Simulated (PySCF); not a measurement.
Finite-field polarisability of Kr²⁺ (krypton, charge +2)

[Ar] 3d10 4s2 4p4, high-spin 3P determinant. Calculation: PySCF 2.14, in aug-cc-pVDZ-DK; scalar relativity by spin-free X2C-1e. Frozen: [Ar] 3d10. Energy changes in a uniform field (μhartree):

```csv
axis,F (au),HF,MP2,CCSD,CCSD(T)
x,0.0052,-100.336,-99.025,-98.807,-98.866
x,0.0104,-401.357,-396.111,-395.243,-395.475
y,0.0052,-100.979,-101.190,-101.621,-101.680
y,0.0104,-403.944,-404.791,-406.517,-406.752
```

By symmetry the remaining axis equals x.

Problem. Derive α along x at CCSD(T) from the two fields.

Solution. With ΔE = −αF²/2 − γF⁴/24, α = −(16 ΔE(F) − ΔE(2F))/(6F²) = 7.312 bohr³.

Problem. And the mean polarisability at each level?

Solution. The components xx, yy, zz at CCSD(T) are 7.312, 7.520, 7.312, the third axis being equal by symmetry to one of the two computed. Means: HF 7.437, MP2 7.378, CCSD 7.377, CCSD(T) 7.382 bohr³.

A double-zeta set is small for polarisabilities.
